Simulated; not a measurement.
Reactions of CH7GaSSi (`[CH3][Ga]([SiH3])[SH]`).

Isolated molecules relaxed with PBE0-D4/def2-TZVP; ΔE leaves out vibrations. CBS: MP2 limit from def2 TZ/QZ plus the TZ coupled-cluster correction, frozen cores. This one scheme is used for every species, atoms too. Functionals use def2-TZVPP. No spin–orbit coupling; open shells (•) take unrestricted orbitals. Spin–orbit coupling would lower the free atoms: a little for C, S, Si; clearly for Ga. For Br, Ga, Ge outer-core shells are correlated without core-valence functions, so the limit isn't a true one: a few kJ/mol of doubt a bond, and 10 to 20 or more in all where bonds break to atoms. Scalar relativity is left out up to krypton. One conformer a species, not always the lowest.

```csv
reaction,B2PLYP (kcal/mol),PBE0-D4 (kcal/mol),CCSD(T)/CBS(def2) (kcal/mol)
`[CH3][Ga]([SiH3])[SH]` + CH₃OH → `C[O][Ga]([CH3])[SH]` + SiH₄,-11.2,-6.6,-9.9
`[CH3][Ga]([SiH3])[SH]` + CH₃OH → `CO[SiH3]` + `[CH3][GaH][SH]`,-16.8,-12.1,-15.3
`[CH3][Ga]([SiH3])[SH]` + `Br[SiH]1BC1` → `[SiH3][SiH]1BC1` + `[CH3][Ga]([SH])[Br]`,-7.5,-7.7,-7.3
`[CH3][Ga]([SiH3])[SH]` + `[CH3][GeH]([SiH3])[PH2]` → `[CH3][Ga]([SiH3])[GeH]([CH3])[SiH3]` + `PS`,22.0,21.0,21.6
`[CH3][Ga]([SiH3])[SH]` + `CC[SiH2]O` → `CC[SiH](O)[SiH3]` + `[CH3][GaH][SH]`,6.8,5.7,6.6
`[CH3][Ga]([SiH3])[SH]` + `C[O][AlH][SH]` → `C[O][AlH][S][SiH3]` + `[CH3][GaH][SH]`,-8.7,-8.2,-9.2
`[CH3][Ga]([SiH3])[SH]` → `C[SiH2][S][GaH2]`,-10.7,-10.9,-11.0
`[CH3][Ga]([SiH3])[SH]` + H–F → `[CH3][Ga]([F])[SH]` + SiH₄,-20.8,-15.2,-17.0
`[CH3][Ga]([SiH3])[SH]` + `N1[SiH2]P1` → `[SiH3]N1[SiH2]P1` + `[CH3][GaH][SH]`,-12.8,-9.5,-12.3
`[CH3][Ga]([SiH3])[SH]` → C• + Ga• + 7 H• + S• + Si•,799.9,808.8,815.3
```

Largest T1 diagnostic: 0.015, for `N1[SiH2]P1`.

Wall times of runs on species here (2 to 19 atoms): PBE0-D4/def2-TZVPP single point (21 runs), 0.15 to 18 s each on 2 to 4 threads, plus one NVIDIA H100 GPU for 3 of the runs; PBE0-D4/def2-TZVP vibrational analysis (16 runs), 1.2 s to 4.9 min each on 2 to 4 threads, plus one NVIDIA H100 GPU for 2 of the runs. They ran on various AMD EPYC, Arm Neoverse and Intel Xeon processors (where recorded). Some hosts and some GPUs were shared, so the times are rough. The program was a development build.
